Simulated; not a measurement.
Reactions of `BCC[SiH2]C`.

Calculated with an electronic-structure code (gas phase, PBE0-D4/def2-TZVP geometries, no zero-point term in ΔE). CCSD(T)/CBS is the MP2 limit (def2-TZVPP, def2-QZVPP) plus CCSD(T) − MP2 in def2-TZVPP, frozen cores. This one scheme is used for every species. DFT in def2-TZVPP. def2 core potentials past Kr. For I outer-core shells are correlated without core-valence functions, which leaves a few kJ/mol of doubt a bond. Each species was taken in one conformer, which may not be the lowest.

```json
{"reaction": "`BCC[SiH2]C` + `N=C(O)[SiH3]` → `B/N=C(/O)[SiH3]` + `CC[SiH2]C`", "ωB97X-V (kcal/mol)": "-26.2", "HF/CBS(def2) (kcal/mol)": "-24.8", "CCSD/CBS(def2) (kcal/mol)": "-25.8", "CCSD(T)/CBS(def2) (kcal/mol)": "-26.4"}
{"reaction": "`BCC[SiH2]C` + `[CH3][AlH][NH][SiH2]Cl` → `[CH3][AlH][NH][SiH2]C` + `BCC[SiH2]Cl`", "ωB97X-V (kcal/mol)": "1.3", "HF/CBS(def2) (kcal/mol)": "1.4", "CCSD/CBS(def2) (kcal/mol)": "1.3", "CCSD(T)/CBS(def2) (kcal/mol)": "1.3"}
{"reaction": "`BCC[SiH2]C` + `CBNC` → `BN(C)BC` + `CC[SiH2]C`", "ωB97X-V (kcal/mol)": "-24.4", "HF/CBS(def2) (kcal/mol)": "-24.8", "CCSD/CBS(def2) (kcal/mol)": "-24.9", "CCSD(T)/CBS(def2) (kcal/mol)": "-25.3"}
{"reaction": "`BCC[SiH2]C` + `[SiH3]C(Cl)Cl` → `BC([SiH3])Cl` + `C[SiH2]CCCl`", "ωB97X-V (kcal/mol)": "-9.5", "HF/CBS(def2) (kcal/mol)": "-10.1", "CCSD/CBS(def2) (kcal/mol)": "-9.6", "CCSD(T)/CBS(def2) (kcal/mol)": "-9.6"}
{"reaction": "`BCC[SiH2]C` + H₂S → `BCS` + `C[SiH2]C`", "ωB97X-V (kcal/mol)": "-0.3", "HF/CBS(def2) (kcal/mol)": "-1.0", "CCSD/CBS(def2) (kcal/mol)": "0.0", "CCSD(T)/CBS(def2) (kcal/mol)": "0.0"}
{"reaction": "`BCC[SiH2]C` + `CBC=O` → `C[SiH2]C=O` + `BCCBC`", "ωB97X-V (kcal/mol)": "1.3", "HF/CBS(def2) (kcal/mol)": "2.5", "CCSD/CBS(def2) (kcal/mol)": "1.2", "CCSD(T)/CBS(def2) (kcal/mol)": "0.9"}
{"reaction": "`BCC[SiH2]C` + `CN[SiH3]` → `BN(C)[SiH3]` + `CC[SiH2]C`", "ωB97X-V (kcal/mol)": "-35.2", "HF/CBS(def2) (kcal/mol)": "-33.7", "CCSD/CBS(def2) (kcal/mol)": "-35.6", "CCSD(T)/CBS(def2) (kcal/mol)": "-36.3"}
{"reaction": "`BCC[SiH2]C` + H₂ → `BCC[SiH3]` + CH₄", "ωB97X-V (kcal/mol)": "-6.4", "HF/CBS(def2) (kcal/mol)": "-10.3", "CCSD/CBS(def2) (kcal/mol)": "-7.0", "CCSD(T)/CBS(def2) (kcal/mol)": "-6.5"}
{"reaction": "`BCC[SiH2]C` + HI → `BCCI` + `C[SiH3]`", "ωB97X-V (kcal/mol)": "7.1", "HF/CBS(def2) (kcal/mol)": "5.4", "CCSD/CBS(def2) (kcal/mol)": "6.0", "CCSD(T)/CBS(def2) (kcal/mol)": "5.6"}
{"reaction": "`BCC[SiH2]C` → `CB[SiH2]CC`", "ωB97X-V (kcal/mol)": "2.9", "HF/CBS(def2) (kcal/mol)": "4.8", "CCSD/CBS(def2) (kcal/mol)": "3.4", "CCSD(T)/CBS(def2) (kcal/mol)": "3.2"}
```

Largest T1 diagnostic: 0.016, for `CBC=O`.

Wall times of runs on species here (2 to 16 atoms): PBE0-D4/def2-TZVPP single point (27 runs), 0.05 to 7.5 s each on 2 to 4 threads; CCSD(T)/def2-QZVPP single point (4 runs), 0.15 to 8 s each on 2 threads; wB97X-V/def2-TZVPP single point (27 runs), 0.15 to 22 s each on 2 to 4 threads; MP2/def2-QZVPP single point (22 runs), 12 to 49 s each on 2 to 4 threads; CCSD(T)/def2-TZVPP single point (27 runs), 0.1 s to 15 min each on 2 to 4 threads; PBE0-D4/def2-TZVP vibrational analysis (20 runs), 0.15 s to 8.7 min each on 2 to 4 threads. They ran on various AMD EPYC, Arm Neoverse and Intel Xeon processors (where recorded). Some hosts were shared, and the program was a development build.
